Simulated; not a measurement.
Born–Oppenheimer molecular dynamics of H5NOSeSi (9 atoms, charge 0, multiplicity 1). It starts at the highest image of a converged band. Of that band: Neighbouring images differ by up to 1.5 eV, so the band resolves the path poorly. A vibrational analysis at the climbing image gives one clearly imaginary mode, 1324i cm⁻¹: a first-order saddle point.

Method: RKS PBE/def2-SVP.

```yaml
ensemble: NVE (velocity Verlet)
time_step: 0.5 fs
steps_asked: 200
starting_velocities_drawn_for: 300 K
seed: 8018
```

Frames 5 fs apart, positions in Å, forces in eV/Å.

Velocities at 10.0 fs (Å/ps):

```
N 4.17 3.29 -3.49
Si 0.63 -2.35 -3.88
O -1.89 1.94 2.73
Se -0.26 -0.20 0.28
H -6.92 -8.30 -2.21
H 10.96 15.76 10.83
H -37.93 -1.66 90.52
H -7.52 13.32 7.51
H 16.12 -14.62 -15.63
```

```xyz
9
Properties=species:S:1:pos:R:3:forces:R:3 time_fs=10.0 energy_less_start_eV=-0.390 T=730
N -0.521 1.235 0.262 0.35 0.67 -0.44
Si 0.388 -0.135 -0.751 0.82 -1.10 -1.65
O 1.543 -0.403 0.483 -0.73 0.05 0.61
Se -1.080 -1.933 -0.946 -0.26 -0.17 -0.06
H 0.011 1.518 1.097 -0.10 0.16 0.16
H -1.539 1.394 0.304 0.10 -0.06 -0.01
H -0.036 1.590 -0.693 -0.94 0.95 1.10
H 2.287 -0.788 0.012 0.80 -0.27 -0.14
H -0.740 -2.415 0.400 -0.04 -0.23 0.43
9
Properties=species:S:1:pos:R:3:forces:R:3 time_fs=15.0 energy_less_start_eV=-0.922 T=1311
N -0.510 1.244 0.266 0.53 1.66 -0.44
Si 0.395 -0.152 -0.778 1.00 -0.22 -1.77
O 1.528 -0.393 0.502 0.58 -0.60 -0.20
Se -1.082 -1.935 -0.944 -0.22 -0.51 0.59
H -0.009 1.493 1.134 -0.01 -0.12 0.27
H -1.508 1.457 0.353 -0.49 -0.36 0.13
H -0.153 1.917 -0.474 -0.43 -0.21 0.86
H 2.337 -0.749 0.036 -0.72 0.40 0.63
H -0.667 -2.518 0.372 -0.22 -0.03 -0.08
9
Properties=species:S:1:pos:R:3:forces:R:3 time_fs=20.0 energy_less_start_eV=-0.747 T=1127
N -0.503 1.275 0.283 0.10 4.52 -0.97
Si 0.411 -0.172 -0.821 1.16 0.60 -1.03
O 1.514 -0.389 0.521 -1.42 0.15 0.35
Se -1.084 -1.938 -0.941 -0.19 -0.69 0.85
H -0.038 1.443 1.211 -0.22 -0.34 -0.33
H -1.535 1.433 0.418 0.45 -0.65 0.02
H -0.256 2.296 -0.295 -0.56 -3.48 1.77
H 2.342 -0.671 0.140 0.98 -0.30 -0.33
H -0.644 -2.630 0.335 -0.29 0.20 -0.33
9
Properties=species:S:1:pos:R:3:forces:R:3 time_fs=25.0 energy_less_start_eV=-1.073 T=1477
N -0.498 1.352 0.294 -1.05 -2.44 1.85
Si 0.438 -0.187 -0.872 1.44 0.88 -0.38
O 1.489 -0.386 0.541 0.31 -0.35 -0.61
Se -1.087 -1.942 -0.936 -0.53 -0.12 -0.07
H -0.100 1.305 1.248 0.36 -0.48 0.09
H -1.509 1.255 0.490 -0.17 -0.39 -0.27
H -0.422 2.306 0.123 0.61 2.85 -1.37
H 2.412 -0.610 0.236 -1.02 0.23 0.25
H -0.681 -2.710 0.246 0.06 -0.18 0.52
9
Properties=species:S:1:pos:R:3:forces:R:3 time_fs=30.0 energy_less_start_eV=-0.673 T=1046
N -0.509 1.409 0.336 -0.61 1.77 1.22
Si 0.476 -0.195 -0.926 1.29 0.81 0.36
O 1.460 -0.386 0.555 -1.38 -0.07 -0.47
Se -1.092 -1.948 -0.930 -0.27 -0.28 0.36
H -0.096 1.096 1.262 0.27 0.74 -0.81
H -1.485 1.023 0.495 0.42 1.05 -0.59
H -0.471 2.600 0.272 -0.33 -4.21 0.21
H 2.388 -0.526 0.352 0.65 -0.10 -0.24
H -0.714 -2.809 0.241 -0.04 0.30 -0.04
9
Properties=species:S:1:pos:R:3:forces:R:3 time_fs=35.0 energy_less_start_eV=-0.863 T=1245
N -0.530 1.468 0.396 0.55 -5.08 -0.86
Si 0.525 -0.196 -0.978 0.88 0.34 0.67
O 1.417 -0.389 0.560 -0.03 -0.27 -0.79
Se -1.098 -1.954 -0.923 -0.07 -0.08 0.24
H -0.012 1.019 1.142 0.62 0.18 0.73
H -1.413 0.986 0.378 -1.19 0.06 0.03
H -0.582 2.410 0.444 -0.23 4.31 0.12
H 2.393 -0.450 0.432 -0.55 0.09 -0.03
H -0.752 -2.846 0.243 0.03 0.45 -0.12
9
Properties=species:S:1:pos:R:3:forces:R:3 time_fs=40.0 energy_less_start_eV=-0.493 T=847
N -0.549 1.475 0.449 -0.67 2.80 -0.27
Si 0.582 -0.194 -1.024 0.18 0.00 0.81
O 1.370 -0.395 0.554 -0.09 -0.26 -0.59
Se -1.103 -1.960 -0.917 -0.08 0.75 -0.69
H 0.148 1.022 1.112 -1.31 0.42 -0.29
H -1.493 1.025 0.279 1.10 0.34 1.00
H -0.698 2.637 0.599 0.68 -4.08 -0.55
H 2.345 -0.351 0.501 -0.12 0.08 -0.05
H -0.778 -2.793 0.238 0.31 -0.06 0.62
9
Properties=species:S:1:pos:R:3:forces:R:3 time_fs=45.0 energy_less_start_eV=-0.714 T=1081
N -0.572 1.502 0.490 0.80 -1.98 -2.43
Si 0.640 -0.192 -1.063 -0.42 -0.41 0.86
O 1.321 -0.405 0.540 -0.05 -0.36 -0.52
Se -1.109 -1.964 -0.911 0.42 0.45 0.03
H 0.095 1.076 1.085 0.60 -1.09 1.28
H -1.456 1.075 0.371 -1.34 -1.30 0.35
H -0.723 2.415 0.702 -0.32 4.11 0.66
H 2.278 -0.241 0.552 0.22 0.11 -0.01
H -0.743 -2.724 0.339 0.08 0.46 -0.23
9
Properties=species:S:1:pos:R:3:forces:R:3 time_fs=50.0 energy_less_start_eV=-0.543 T=902
N -0.590 1.514 0.506 -0.93 1.25 1.74
Si 0.695 -0.193 -1.095 -1.05 -0.46 0.66
O 1.274 -0.420 0.518 1.29 -0.14 -0.05
Se -1.114 -1.967 -0.906 0.66 0.66 0.05
H 0.036 0.999 1.227 -0.97 1.11 -1.01
H -1.523 0.966 0.578 1.33 1.23 -0.05
H -0.756 2.630 0.840 0.41 -3.76 -1.03
H 2.214 -0.105 0.605 -0.77 -0.21 -0.04
H -0.682 -2.564 0.407 0.03 0.32 -0.28
9
Properties=species:S:1:pos:R:3:forces:R:3 time_fs=55.0 energy_less_start_eV=-0.556 T=910
N -0.617 1.530 0.534 0.70 -2.72 -2.09
Si 0.741 -0.199 -1.121 -1.45 -0.67 0.41
O 1.239 -0.439 0.494 0.02 -0.70 -0.06
Se -1.116 -1.968 -0.901 0.71 1.00 -0.60
H -0.115 1.076 1.255 2.05 -0.69 1.18
H -1.446 1.033 0.765 -2.26 -0.63 -0.47
H -0.746 2.414 0.862 -0.65 4.08 1.06
H 2.075 0.008 0.655 0.73 0.36 0.22
H -0.608 -2.331 0.428 0.15 -0.04 0.34
9
Properties=species:S:1:pos:R:3:forces:R:3 time_fs=60.0 energy_less_start_eV=-0.278 T=610
N -0.643 1.518 0.554 -1.19 2.29 3.46
Si 0.774 -0.209 -1.144 -1.68 -0.70 0.02
O 1.213 -0.465 0.472 1.67 0.51 0.79
Se -1.117 -1.965 -0.897 1.27 0.93 0.28
H -0.004 1.133 1.360 -1.31 0.55 -1.57
H -1.617 1.095 0.831 1.78 0.54 -0.66
H -0.813 2.623 0.959 0.56 -3.28 -1.51
H 1.973 0.139 0.730 -0.75 -0.78 -0.30
H -0.515 -2.098 0.490 -0.35 -0.05 -0.52
9
Properties=species:S:1:pos:R:3:forces:R:3 time_fs=65.0 energy_less_start_eV=-0.310 T=643
N -0.682 1.531 0.610 0.77 -2.19 -3.16
Si 0.793 -0.226 -1.167 -1.71 -0.73 0.03
O 1.205 -0.488 0.458 0.04 -0.73 0.11
Se -1.113 -1.960 -0.892 1.17 1.00 -0.21
H -0.036 1.223 1.269 1.35 -1.41 1.85
H -1.583 1.184 0.778 -1.88 -1.63 0.43
H -0.797 2.440 0.808 -0.36 5.34 0.60
H 1.813 0.176 0.778 0.91 0.60 0.36
H -0.493 -1.882 0.461 -0.29 -0.24 -0.02
```

Of the whole run (100 fs, mean temperature of the second half 830 K): The conserved energy stayed within 1.1 meV per atom of its start (net change 0.27 meV per atom), so the integration is sound. The system heated up, since it started high on the potential surface and ran downhill. A run of 0.1 ps of so small a system gives no equilibrium averages. The orbitals stay closed-shell, which can raise the energy where a bond breaks towards radicals; this wasn't checked here.

Time of the run: 5.5 min on 2 threads of Arm Neoverse V1 (shared host), peak memory 0.15 GiB.
